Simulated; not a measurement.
Results at the PBE0-D4/def2-TZVP geometry: LUMO energy (PBE/def2-TZVPP) -0.96 eV; HOMO–LUMO gap (PBE/def2-TZVPP) 5.13 eV; HOMO energy (ωB97M-V/def2-TZVPP) -9.07 eV.

Which molecule gave them?
A. `C[SiH](N)CN`
B. `C[SiH]([SiH3])[AsH2]`
C. `C=C(Br)N[SiH3]`
D. `C=C(F)[SiH3]`

B. The others give `C=C(Br)N[SiH3]`: -1.15, 4.25, -8.71; `C[SiH](N)CN`: -0.06, 5.06, -9.00; `C=C(F)[SiH3]`: -1.40, 5.20, -10.07.

Wall-clock time of a run on species here: PBE0-D4/def2-TZVP vibrational analysis, 94 s. It ran on 2 threads of Arm Neoverse V2. Shared host; development build.
